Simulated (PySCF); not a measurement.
# Substituent effects on chemical shifts

Parent skeleton `[CH2:1]=[C:2]([SiH3:3])[CH:4]=[O:5]`; one hydrogen on atom 3 is replaced by X. Hydrogens on one atom are averaged.

Fast rotation and ring inversion assumed for equivalent nuclei, isolated molecule, single conformer, non-relativistic. Structure optimised with GFN2-xTB; GIAO PBE0/pcSseg-1 shieldings; PySCF 2.14.

δ = σ(ref) − σ, references computed at the same level: TMS for ¹³C (σref 186.93), ²⁹Si (σref 349.16), ¹H (σref 31.72); ¹⁷O (σref 336.08) vs H2O.

Parent (X = H): C1 155.4, C2 155.3, Si3 -76.3, C4 202.0, O5 699.8, H(C1) 7.12, H(Si3) 4.14, H(C4) 9.87 ppm. Effects are Δδ = δ(X) − δ(H), positive for deshielding.

Known members:
| X | C1 | C2 | Si3 | C4 | O5 | H(C1) | H(Si3) | H(C4) |
| --- | --- | --- | --- | --- | --- | --- | --- | --- |
| F | +1.8 | +0.8 | +69.6 | +1.4 | -17.3 | +0.08 | +1.34 | -0.10 |
| COOH | +0.6 | +0.9 | +13.8 | +0.5 | -7.4 | +0.06 | +0.46 | -0.07 |
| 2-furyl | +1.6 | +0.5 | +11.3 | +0.6 | -13.0 | -0.10 | +0.90 | +0.04 |
| SSiH3 | +2.5 | -1.4 | +39.4 | +0.3 | -18.2 | +0.21 | +1.00 | +0.03 |
| nPr | -1.8 | +2.5 | +24.0 | +0.5 | -6.1 | -0.19 | +0.39 | +0.00 |

Four more derivatives gave (Δδ, ppm):
```csv
compound,C1,C2,Si3,C4,O5,H(C1),H(Si3),H(C4)
1,-0.7,+2.4,+30.5,+0.8,-11.9,-0.07,+1.01,+0.02
2,-0.5,+3.9,+47.9,+2.4,-12.4,-0.11,+0.74,+0.04
3,+0.7,+0.9,+27.1,+0.9,-4.7,+0.01,+0.39,-0.10
4,-1.3,+2.3,+32.7,+0.7,-7.3,-0.11,+0.27,-0.03
```

**Question.** Their substituents are CH2F, NH2, SCH3, cPent. Which is which?

**Answer.** 1: X = NH2 (C=C(C=O)[SiH2]N); 2: X = SCH3 (C=C(C=O)[SiH2]SC); 3: X = CH2F (C=C(C=O)[SiH2]CF); 4: X = cPent (C=C(C=O)[SiH2]C1CCCC1).

Unscaled 17O shifts of doubly bonded oxygen tend to come out too high, by tens of ppm or more. Experimental scales use liquid or dissolved standards, which lie at an offset from isolated H2O (liquid H2O: subtract about 36 ppm).

Run times: 10 timed runs behind this (PBE0/pcSseg-1 NMR shielding; inputs of 11 to 24 atoms) took 10 s to 1.8 min of wall time each (median 45 s), on one thread of various Arm Neoverse and Intel Xeon processors. The hosts were shared with other jobs.
